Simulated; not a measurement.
These are the eigenvalues of the occupied orbitals of an atom or ion with whole-number occupations (eV). Method: scalar-relativistic Kohn-Sham, revPBE, spin-polarised, spherical densities, point nucleus; computed with a radial shooting solver on a logarithmic mesh with Libxc functionals.

orbital  eigenvalue
1s up     -203922.2
1s down   -203922.2
2s up     -41928.76
2s down   -41928.76
2p up     -30720.47
2p down   -30720.47
3s up     -11278.28
3s down   -11278.28
3p up     -8304.689
3p down   -8304.684
3d up     -6637.091
3d down   -6637.087
4s up     -3252.286
4s down   -3252.279
4p up     -2294.642
4p down   -2294.635
4d up     -1660.728
4d down   -1660.720
4f up     -1081.217
4f down   -1081.210
5s up     -860.8147
5s down   -860.8014
5p up     -541.9653
5p down   -541.9536
5d up     -309.5752
5d down   -309.5591
6s up     -164.6887
6s down   -164.6524
5f up      -98.0529
5f down    -98.0302
6p up      -77.2000
6p down    -77.1829
6d up      -17.0121
6d down    -16.7975
7s up      -15.9713
7s down    -15.2372
7p up       -3.5582

Which element is it, and in what charge state? The configuration may be excited. Open shells, if any, are filled with parallel spins first.

Answer. Z = 114, flerovium, charge 0: Fl in [Rn] 5f14 6d10 7s2 7p2. The list shows which subshells hold electrons but not how many an open one holds; the 1s level, -7494 hartree, gives Z - s = 122.4 by -(Z - s)^2/2, which with screening and relativity narrows Z to a few neighbours, and the depths of the outer levels then fix element, charge and occupations together.

The run behind this took 0.51 s of wall time on one thread (processor not recorded).
